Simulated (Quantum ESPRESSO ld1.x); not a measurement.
Q: The aim is neutral berkelium in [Rn] 5f9 7s2. What will ld1.x (Quantum ESPRESSO 7.5) do with this input?

```
 &input
    zed=97.0,
    iswitch=1,
    rel=1,
    dft='PZ',
    config='[Rn] 5f9 7s2',
    xmin=-3.0,
    prefix='ld1',
    max_out_wfc=37,
    file_charge='ld1.rho',
 /
```

A: Silently wrong. The mesh starts too far from the nucleus; the run ends without a warning, but the energy is off by +95.48 hartree against the default mesh.

Output (excerpt):

```
     Program LD1 v.7.5 starts

     --------------------------- All-electron run ----------------------------

     scalar relativistic calculation

     atomic number is 97.00
     dft =PZ   lsd =0 sic =0 latt =0  beta=0.20 tr2=1.0E-14
     Exchange-correlation= PZ
                           (   1   1   0   0   0   0   0)
     mesh =1523 r(mesh) =  99.61264 a.u. xmin = -3.00 dx = 0.00800
     1 Ry =  13.60569312 eV, c = 137.03599908

     n l     nl                  e(Ry)          e(Ha)          e(eV)
     1 0     1S 1( 2.00)     -9649.6718     -4824.8359   -131290.4729
     2 0     2S 1( 2.00)     -1840.1450      -920.0725    -25036.4476
     2 1     2P 1( 6.00)     -1509.8015      -754.9007    -20541.8955
     3 0     3S 1( 2.00)      -472.5094      -236.2547     -6428.8184
     3 1     3P 1( 6.00)      -381.6360      -190.8180     -5192.4224
     4 0     4S 1( 2.00)      -123.8999       -61.9499     -1685.7440
     4 1     4P 1( 6.00)       -94.1310       -47.0655     -1280.7173
     3 2     3D 1(10.00)      -306.4676      -153.2338     -4169.7043
     5 0     5S 1( 2.00)       -28.0857       -14.0429      -382.1259
     5 1     5P 1( 6.00)       -18.5649        -9.2825      -252.5887
     4 2     4D 1(10.00)       -65.5514       -32.7757      -891.8722
     6 0     6S 1( 2.00)        -3.9706        -1.9853       -54.0227
     5 2     5D 1(10.00)        -8.9377        -4.4689      -121.6037
     4 3     4F 1(14.00)       -36.0804       -18.0402      -490.8982
     6 1     6P 1( 6.00)        -1.7657        -0.8829       -24.0241
     5 3     5F 1( 9.00)        -0.2829        -0.1414        -3.8487
     7 0     7S 1( 2.00)        -0.3028        -0.1514        -4.1193

     final scf error:  1.3E-15 reached in  30 iterations

     Etot =  -63932.676130 Ry,  -31966.338065 Ha, -869848.371952 eV

     Ekin =   76617.838059 Ry,   38308.919029 Ha, 1042438.792374 eV
     Encl = -163216.826895 Ry,  -81608.413448 Ha,-2220678.059244 eV
     Eh   =   23674.112786 Ry,   11837.056393 Ha,  322102.713532 eV
     Exc  =   -1007.800080 Ry,    -503.900040 Ha,  -13711.818614 eV
```

Run on one thread of a shared host, so times are rough (Intel(R) Xeon(R) Processor @ 2.60GHz): 0.66 s of CPU time, 0.7 s wall, 30 iterations on 1523 mesh points.
